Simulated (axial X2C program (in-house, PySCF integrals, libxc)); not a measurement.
## Curves of PaF⁺ from open-shell CI on f1 s1 d(πδ)1

Calculated with an in-house all-electron X2C program for linear molecules (integrals from PySCF): two-component X2C with atomic mean-field Coulomb and Gaunt terms, basis Pa dyall-v3z, F dyall-v3z (cores contracted in-house). Orbitals come from Hartree–Fock averaged over the configuration Pa f1 s1 d(πδ)1; CI then distributes these electrons over the f, s, d(πδ) shells of Pa.

Scan along the bond; masses Pa 231.036 u, F 18.998 u. Energies in cm⁻¹ from the lowest point; levels are followed by energy order within each Ω. Lowest level at 2.001 Å: 98% f1 s1 d(πδ)1.

| R (Å) | (1)Ω=7/2 | (1)Ω=9/2 | (1)Ω=5/2 | (1)Ω=1/2 | (1)Ω=3/2 |
| --- | --- | --- | --- | --- | --- |
| 1.861 | 2230 | 4004 | 4249 | 4860 | 5763 |
| 1.931 | 404 | 2205 | 2643 | 3223 | 3953 |
| 2.001 | 0 | 1824 | 2380 | 2928 | 3505 |
| 2.081 | 814 | 2662 | 3271 | 3784 | 4216 |
| 2.161 | 2593 | 4461 | 5052 | 5537 | 5847 |
| 2.251 | 5362 | 7248 | 7748 | 8213 | 8408 |
| 2.361 | 9402 | 11284 | 11611 | 12073 | 12152 |

**Question.** Fit the curves (1)Ω=7/2, (1)Ω=9/2, (1)Ω=5/2, (1)Ω=1/2, (1)Ω=3/2 near their minima.

**Answer.** From the open-shell CI curves, Te from the lowest:

```tsv
level	Te (cm⁻¹)	Re (Å)	ωe (cm⁻¹)
(1)Ω=7/2	0	1.989	657.6
(1)Ω=9/2	1821	1.988	658.5
(1)Ω=5/2	2355	1.982	647.4
(1)Ω=1/2	2911	1.984	644.7
(1)Ω=3/2	3514	1.993	638.2
```

Without dynamic correlation distances can be off by several hundredths of an Å (long for ionic bonds, short for multiple bonds) and the wavenumbers are rough.

The 5 lowest curves are shown; the next is (2)Ω=7/2, from 3746 cm⁻¹.

There is no dynamic correlation: spin–orbit spacings and, for f shells, spacings inside one term are the most reliable numbers, splittings between terms come out too wide, and energies between configurations are not reliable, so the lowest level need not be the ground state of the molecule. At most 4 roots were kept for each Ω > 0 (twice that for Ω = 0) within 2.2 eV of the lowest, so higher up levels can be missing between those listed; levels with Ω > 0 are doubly degenerate and listed once, Ω = 0 levels singly. Some active spinors are only partly of the character that their shell is named for, so the shell names and counts are nominal.

Cost: 9 timed runs behind this (inputs of 2 atoms) took 3.2 to 73 s of wall time each (median 4 s), on one thread of Arm Neoverse N1. The hosts were shared with other jobs, which can slow a run.
